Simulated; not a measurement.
Consider the formal exchange of groups at the Si–B bond: `SB[SiH2][SeH]` + `N=CO` → `N=C(O)[SiH2][SeH]` + `BS`.

Isolated molecules relaxed with PBE0-D4/def2-TZVP; ΔE leaves out vibrations. CCSD(T)/CBS adds triple-zeta CCSD(T) − MP2 to the extrapolated MP2 energy (def2 sets, frozen cores). This one scheme is used for every species. Functionals use def2-TZVPP. B3LYP here is the variant with VWN-RPA as its local correlation; programs differ in this. For Se outer-core shells are correlated without core-valence functions, which leaves a few kJ/mol of doubt a bond. Scalar relativity is left out up to krypton. One conformer a species, not always the lowest.

| level | ΔE (kJ/mol) | difference from CCSD(T)/CBS |
| --- | --- | --- |
| B3LYP-D4 | 15.5 | -1.5 |
| ωB97X-V | 16.6 | -0.4 |
| B2PLYP | 13.1 | -3.9 |
| PBE | 23.2 | 6.2 |
| r2SCAN | 19.4 | 2.4 |
| B3LYP | 14.0 | -3.0 |
| HF/def2-TZVPP | 10.4 | -6.6 |
| MP2/def2-TZVPP | 13.1 | -3.9 |
| SCS-MP2/def2-TZVPP | 11.1 | -5.9 |
| CCSD/def2-TZVPP | 15.7 | -1.3 |
| HF/def2-QZVPP | 10.0 | -7.0 |
| MP2/def2-QZVPP | 13.6 | -3.4 |
| SCS-MP2/def2-QZVPP | 11.6 | -5.4 |
| HF/CBS(def2) | 9.9 | -7.1 |
| MP2/CBS(def2) | 14.2 | -2.8 |
| CCSD/CBS(def2) | 16.9 | -0.1 |
| CCSD(T)/CBS | 17.0 | 0 |

Largest T1 diagnostic among the species: 0.015.

CCSD(T)/CBS has its own doubt, a few kJ/mol and more with outer-core shells, so smaller differences from it don't rank the levels.

Wall times of runs on species here (5 to 10 atoms): PBE0-D4/def2-TZVPP single point (4 runs), 0.55 to 4.3 s each on 2 to 4 threads; CCSD(T)/def2-QZVPP single point (2 runs), 12 s to 9.2 min each on 2 threads. They ran on various AMD EPYC, Arm Neoverse and Intel Xeon processors. The hosts were shared, and the program was a development build.
